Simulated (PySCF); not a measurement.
Substituent chemical shifts

Parent skeleton `[CH3:1][S:2][SiH2:3][SiH2:4][SiH3:5]`; one hydrogen on atom 1 is replaced by X. Hydrogens on one atom are averaged.

Method: structure optimised with GFN2-xTB, shieldings: GIAO PBE0/pcSseg-1, in PySCF 2.14 (non-relativistic Hamiltonian, a single conformation, rapidly exchanging positions averaged, no solvent model).

Scale: ¹³C (σ = 186.93 ppm) and ²⁹Si (σ = 349.16 ppm) and ¹H (σ = 31.72 ppm) against TMS; ³³S (σ = 503.73 ppm) against CS2 (reference shieldings calculated alike).

Parent (X = H): C1 15.6, S2 -215.2, Si3 -46.4, Si4 -137.5, Si5 -116.4, H(C1) 2.03, H(Si3) 4.78, H(Si4) 3.38, H(Si5) 3.56 ppm. Effects are Δδ = δ(X) − δ(H), positive for deshielding.

**Question.** Order these by the shift of H(Si3), most shielded first.
A. X = SCF3
B. X = CHO
C. X = C2H5

**Answer.** B (-0.42 ppm), C (-0.11 ppm), A (+0.13 ppm).

**Question.** Order these by the shift of S2, most shielded first.
A. X = CHF2
B. X = CHO
C. X = CF3
D. X = CH2SiH3
E. X = SCF3
F. X = OCH3

**Answer.** A (+19.7 ppm), B (+22.1 ppm), C (+24.6 ppm), D (+55.8 ppm), F (+74.2 ppm), E (+85.7 ppm).

**Question.** Order these by the shift of C1, most shielded first.
A. X = SCF3
B. X = CH2SiH3
C. X = CHO
D. X = C2H5
E. X = OCH3
F. X = SOCH3

**Answer.** B (+21.9 ppm), D (+26.6 ppm), C (+28.9 ppm), A (+31.6 ppm), F (+51.9 ppm), E (+56.9 ppm).

Time and hardware: 10 timed runs behind this (PBE0/pcSseg-1 NMR shielding; inputs of 15 to 22 atoms) took 35 s to 1.9 min of wall time each (median 81 s), on one thread of Arm Neoverse N1. The hosts were shared with other jobs.
